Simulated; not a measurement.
Question: At III, configuration [Hg] 6p2 7p1 (not the ground configuration). Calculated with a radial shooting solver on a logarithmic mesh with Libxc functionals: scalar-relativistic Kohn-Sham, r2SCAN, spin-polarised, spherical densities, finite nucleus; open shells are filled with parallel spins first (spin-orbit coupling, left out, can overturn this in heavy ions); meta-GGA in the generalised Kohn-Sham scheme; Fermi nuclear charge, rms radius 5.5391 fm. Some entries of the table are withheld. Estimate them.

| orbital | occ. | eigenvalue (eV) | r(max) (bohr) | <1/r> (bohr^-1) |
|---|---|---|---|---|
| 1s up | 1 | -95996.79 | 0.009300 | 107.2 |
| 1s down | 1 | -95996.70 | 0.009300 | 107.2 |
| 2s up | 1 | -17456.12 | 0.05431 | 25.23 |
| 2s down | 1 | -17456.11 | 0.05431 | 25.23 |
| 2p up | 3 | -14851.91 | 0.04555 | 21.86 |
| 2p down | 3 | -14851.87 | 0.04555 | 21.86 |
| 3s up | 1 | -4290.529 | 0.1531 | 9.353 |
| 3s down | 1 | -4290.503 | 0.1532 | 9.353 |
| 3p up | 3 | -3548.672 | 0.1540 | 8.382 |
| 3p down | 3 | -3548.635 | 0.1540 | 8.381 |
| 3d up | 5 | -2823.926 | 0.1258 | 7.832 |
| 3d down | 5 | -2823.888 | 0.1258 | 7.832 |
| 4s up | 1 | -1036.950 | 0.3434 | 4.038 |
| 4s down | 1 | -1036.875 | 0.3434 | 4.038 |
| 4p up | 3 | -793.0021 | 0.3633 | 3.615 |
| 4p down | 3 | -792.9271 | 0.3633 | 3.615 |
| 4d up | 5 | -519.6495 | 0.3683 | 3.256 |
| 4d down | 5 | -519.5631 | 0.3683 | 3.256 |
| 4f up | 7 | -221.1590 | 0.3284 | 2.881 |
| 4f down | 7 | -221.0603 | 0.3284 | 2.882 |
| 5s up | 1 | -214.2862 | 0.7370 | 1.734 |
| 5s down | 1 | -214.0592 | 0.7373 | 1.732 |
| 5p up | 3 | -143.9912 | 0.8194 | 1.496 |
| 5p down | 3 | -143.8415 | 0.8199 | 1.495 |
| 5d up | 5 | -64.9253 | 0.9628 | (1) |
| 5d down | 5 | -64.5895 | 0.9623 | (2) |
| 6s up | 1 | (3) | (4) | 0.6905 |
| 6s down | 1 | (5) | (6) | 0.7069 |
| 6p up | 2 | -27.8982 | 2.029 | 0.5615 |
| 6p down | 0 | -24.9405 | 2.012 | 0.5702 |
| 7p up | 1 | -10.0279 | 4.937 | 0.2376 |

Answer: 
(1) 5d up <1/r> (bohr^-1): 1.174
(2) 5d down <1/r> (bohr^-1): 1.181
(3) 6s up eigenvalue (eV): -43.0872
(4) 6s up r(max) (bohr): 1.694
(5) 6s down eigenvalue (eV): -40.6782
(6) 6s down r(max) (bohr): 1.669

Time and hardware: the calculation behind this took 0.38 s of wall time on one thread (processor not recorded).
